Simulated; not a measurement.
# A basis-limit estimate, worked out

An elementary step of CH$_{7}$NO$_{2}$Si, singlet (CH₇NO₂Si ([CH3][Si]([NH2])([OH])[OH]) → CH₄O₂Si ([CH2][Si]([OH])[OH]) + NH₃ (still joined by a long Si–N bond); bonds formed: N2–H4; bonds broken: C3–H4; bonds weakened to dative contacts: Si1–N2). “Start” is the structure reached by relaxing down from the saddle towards the reactants; PBE0-D4/def2-TZVP structures. The saddle:

Si1  (-0.437, 0.249, -0.181)
N2  (1.224, 0.292, 0.703)
C3  (-0.518, -1.493, 0.107)
H4  (0.972, -0.867, 0.532)
O5  (-1.347, 1.426, 0.507)
O6  (-0.089, 0.757, -1.708)
H7  (2.025, 0.628, 0.182)
H8  (1.268, 0.616, 1.662)
H9  (-0.835, -1.783, 1.113)
H10  (-0.952, -2.158, -0.637)
H11  (-1.354, 2.278, 0.067)
H12  (0.043, 0.057, -2.349)
(Å)

Computed with an electronic-structure code (basis: def2-TZVPP and def2-QZVPP); correlated methods freeze the cores.

Energies in eV:

| quantity | saddle | start |
| --- | --- | --- |
| Hartree–Fock, triple zeta (X = 3) | -14563.79983 | -14567.40082 |
| Hartree–Fock, quadruple zeta (X = 4) | -14564.38431 | -14567.99602 |
| MP2 correlation, X = 3 | -27.65458 | -27.07254 |
| MP2 correlation, X = 4 | -29.74632 | -29.15717 |
| CCSD(T) correlation, X = 3 | -29.45557 | -28.91872 |

Work out the barrier at the basis limit: extrapolate Hartree–Fock as E(X) = E∞ + A exp(−7.88 √X) and the MP2 correlation as E(X) = E∞ + B X^−2.97 (the exponents that Neese and Valeev fitted for def2-TZVPP and QZVPP), then add CCSD(T) − MP2 in triple zeta.

Each step is linear, so take the differences first (saddle − start): Hartree–Fock 3.60099 (X = 3) and 3.61171 (X = 4); MP2 correlation -0.58204 and -0.58915; CCSD(T) correlation -0.53685.
Two points give E∞ = E(4) + w [E(4) − E(3)], with w = 1/(exp(7.88 (2 − √3)) − 1) = 0.1377 for Hartree–Fock and w = 1/((4/3)^2.97 − 1) = 0.7407 for the correlation.
Hartree–Fock: 3.61171 + 0.1377 × 0.01072 = 3.6132 eV.
MP2 correlation: -0.58915 + 0.7407 × (-0.00711) = -0.5944 eV.
CCSD(T) − MP2: -0.53685 − (-0.58204) = 0.0452 eV.
Sum: 3.6132 + (-0.5944) + 0.0452 = 3.0640 eV, or 70.66 kcal/mol. Plain CCSD(T) in triple zeta gives 3.0641 eV, so the larger basis shifts the result by -0.0001 eV.

T1 diagnostic: at most 0.012.

Labels in which every atom is bracketed show which atoms are joined, not bond orders.

For scale, one of the runs: CCSD(T)/def2-TZVPP, 264 basis functions, launched by `dft run in.yaml --threads 8 --pin off --events-out ev --progress --plain --max-ram 19148MiB`. The run took 2 min on 8 CPU threads of an Arm Neoverse V1 (shared host), with 6.7 GiB of host memory at its peak.
